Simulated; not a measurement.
The numbers below are computed, except where a source is named.
Question: Rg, configuration [Hg] 5f14 6p5.5 6d10 7s1 6f0.5 (fractional occupations, a model configuration). Level of theory: Dirac Kohn-Sham, PBEsol, spin-unpolarised, spherical densities, finite nucleus; open shells fill j = l - 1/2 first; Fermi nuclear charge, rms radius 6.05 fm (estimated from 0.836 A^(1/3) + 0.57 fm) (a radial shooting solver on a logarithmic mesh with Libxc functionals). Some entries of the table are withheld. Estimate them.

| orbital | occ. | eigenvalue (eV) | <r^2> (bohr^2) | <r> (bohr) |
|---|---|---|---|---|
| 1s1/2 | 2 | -186661.2 | 0.0001457 | 0.01000 |
| 2s1/2 | 2 | -37749.52 | 0.002071 | 0.04100 |
| 2p1/2 | 2 | -36792.14 | 0.001336 | 0.03187 |
| 2p3/2 | 4 | -26498.63 | 0.002484 | 0.04508 |
| 3s1/2 | 2 | -10082.21 | 0.01367 | 0.1085 |
| 3p1/2 | 2 | -9607.621 | 0.01193 | (1) |
| 3p3/2 | 4 | -7125.340 | 0.01790 | (2) |
| 3d3/2 | 4 | -6372.826 | 0.01311 | 0.1056 |
| 3d5/2 | 6 | -5943.433 | 0.01463 | 0.1121 |
| 4s1/2 | 2 | -2859.936 | 0.06157 | 0.2330 |
| 4p1/2 | 2 | -2627.151 | 0.05971 | 0.2285 |
| 4p3/2 | 4 | -1922.947 | 0.08388 | 0.2716 |
| 4d3/2 | 4 | -1558.338 | 0.07974 | 0.2631 |
| 4d5/2 | 6 | -1443.423 | 0.08665 | 0.2746 |
| 4f5/2 | 6 | -964.4666 | 0.07448 | 0.2540 |
| 4f7/2 | 8 | -930.7994 | 0.07752 | 0.2594 |
| 5s1/2 | 2 | -732.5944 | 0.2391 | 0.4621 |
| 5p1/2 | 2 | -628.9053 | 0.2483 | 0.4698 |
| 5p3/2 | 4 | -428.7828 | 0.3461 | 0.5552 |
| 5d3/2 | 4 | (3) | 0.3929 | (4) |
| 5d5/2 | 6 | (5) | 0.4281 | (6) |
| 6s1/2 | 2 | -130.3231 | 1.013 | 0.9532 |
| 6p1/2 | 2 | -93.6168 | 1.166 | 1.021 |
| 5f5/2 | 6 | -71.1082 | 0.6087 | 0.7226 |
| 5f7/2 | 8 | -65.2708 | 0.6394 | 0.7404 |
| 6p3/2 | 3.5 | -53.3349 | 1.784 | 1.261 |
| 6d3/2 | 4 | -12.8266 | 3.403 | 1.710 |
| 7s1/2 | 1 | (7) | 6.893 | 2.470 |
| 6d5/2 | 6 | -9.9178 | 4.056 | 1.860 |
| 6f5/2 | 0.5 | -0.2778 | 792.2 | 27.30 |

Answer: 
(1) 3p1/2 <r> (bohr): 0.1004
(2) 3p3/2 <r> (bohr): 0.1239
(3) 5d3/2 eigenvalue (eV): -277.2033
(4) 5d3/2 <r> (bohr): 0.5887
(5) 5d5/2 eigenvalue (eV): -248.7137
(6) 5d5/2 <r> (bohr): 0.6147
(7) 7s1/2 eigenvalue (eV): -12.2210

Timing: the run behind this needed 0.61 s of wall time on one thread of Arm Neoverse V2. The host was shared with other jobs, which can slow a run.
